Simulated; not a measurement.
The numbers below are computed, except where a source is named.
Hs IV, configuration [Rn] 5f14 6d4 7s1.

Level of theory: scalar-relativistic Kohn-Sham, r2SCAN, spin-polarised, spherical densities, finite nucleus; open shells are filled with parallel spins first (spin-orbit coupling, left out, can overturn this in heavy ions); meta-GGA in the generalised Kohn-Sham scheme; Fermi nuclear charge, rms radius 5.97 fm (estimated from 0.836 A^(1/3) + 0.57 fm) (a radial shooting solver on a logarithmic mesh with Libxc functionals).

Energy parts (hartree):
part                        energy
total                  -42528.5979
kinetic                 54626.5706
electron-nucleus      -111733.8340
Hartree                 15213.8926
exchange-correlation     -635.2271

Orbitals (lengths in bohr, moments of r in powers of bohr; <r^-3> diverges for s and p1/2; r(90%) holds 90 % of the orbital's charge):
| orbital | occ. | eigenvalue (hartree) | <r^4> | <r^2> | r(90%) | <r^-3> |
|---|---|---|---|---|---|---|
| 1s up | 1 | -6406.628 | 7.846e-08 | 0.0001598 | 0.0199 | - |
| 1s down | 1 | -6406.628 | 7.846e-08 | 0.0001598 | 0.0199 | - |
| 2s up | 1 | -1283.577 | 9.792e-06 | 0.002333 | 0.0696 | - |
| 2s down | 1 | -1283.570 | 9.792e-06 | 0.002333 | 0.0696 | - |
| 2p up | 3 | -989.1209 | 0.00001108 | 0.002341 | 0.0717 | 97510 |
| 2p down | 3 | -989.1142 | 0.00001108 | 0.002341 | 0.0717 | 97510 |
| 3s up | 1 | -341.8351 | 0.0003462 | 0.01509 | 0.169 | - |
| 3s down | 1 | -341.8340 | 0.0003462 | 0.01509 | 0.169 | - |
| 3p up | 3 | -262.6312 | 0.0004874 | 0.01763 | 0.185 | 25300 |
| 3p down | 3 | -262.6299 | 0.0004874 | 0.01763 | 0.185 | 25300 |
| 3d up | 5 | -210.5745 | 0.0003899 | 0.01499 | 0.175 | 2336 |
| 3d down | 5 | -210.5702 | 0.0003899 | 0.01499 | 0.175 | 2336 |
| 4s up | 1 | -96.59388 | 0.006515 | 0.06765 | 0.350 | - |
| 4s down | 1 | -96.58859 | 0.006515 | 0.06765 | 0.350 | - |
| 4p up | 3 | -70.86977 | 0.01015 | 0.08376 | 0.391 | 7230 |
| 4p down | 3 | -70.86588 | 0.01014 | 0.08376 | 0.391 | 7229 |
| 4d up | 5 | -50.94901 | 0.01239 | 0.09044 | 0.413 | 626.9 |
| 4d down | 5 | -50.94370 | 0.01239 | 0.09044 | 0.413 | 626.8 |
| 4f up | 7 | -31.91459 | 0.01165 | 0.08291 | 0.408 | 146.3 |
| 4f down | 7 | -31.90912 | 0.01165 | 0.08290 | 0.408 | 146.3 |
| 5s up | 1 | -24.86376 | 0.09917 | 0.2673 | 0.688 | - |
| 5s down | 1 | -24.84841 | 0.09925 | 0.2674 | 0.688 | - |
| 5p up | 3 | -16.46977 | 0.1755 | 0.3528 | 0.794 | 1971 |
| 5p down | 3 | -16.45739 | 0.1757 | 0.3530 | 0.794 | 1969 |
| 5d up | 5 | -9.34560 | 0.3129 | 0.4601 | 0.920 | 149.2 |
| 5d down | 5 | -9.33473 | 0.3118 | 0.4597 | 0.919 | 149.1 |
| 5f up | 7 | -2.78879 | 1.013 | 0.7557 | 1.23 | 23.37 |
| 5f down | 7 | -2.76432 | 0.9497 | 0.7395 | 1.21 | 23.63 |
| 6s up | 1 | -5.09820 | 1.994 | 1.185 | 1.46 | - |
| 6s down | 1 | -5.05294 | 1.904 | 1.163 | 1.44 | - |
| 6p up | 3 | -2.97473 | 5.075 | 1.865 | 1.85 | 351.0 |
| 6p down | 3 | -2.86834 | 4.629 | 1.789 | 1.80 | 371.6 |
| 6d up | 4 | -1.31771 | 20.75 | 3.659 | 2.64 | 15.85 |
| 6d down | 0 | -1.13771 | 20.88 | 3.604 | 2.64 | 17.17 |
| 7s up | 1 | -1.28887 | 51.23 | 6.044 | 3.29 | - |
| 7s down | 0 | -1.08108 | 61.86 | 6.548 | 3.46 | - |

The highest occupied level is 7s up at -35.072 eV. Summed over all electrons, <r^2> = 54.72 bohr^2, which gives a Langevin (diamagnetic) susceptibility term of -43.3 x 10^-6 cm^3/mol. The electron density at the nucleus is 2.819e+07 e/bohr^3 (large components only). Spin moment in Bohr magnetons: 5. The spin density at the nucleus is 1440 e/bohr^3 (1s 7, 2s -13, 3s 9, 4s 17, 5s 3, 6s -207, 7s 1623).

The run behind this needed 0.34 s of wall time on one thread (processor not recorded).
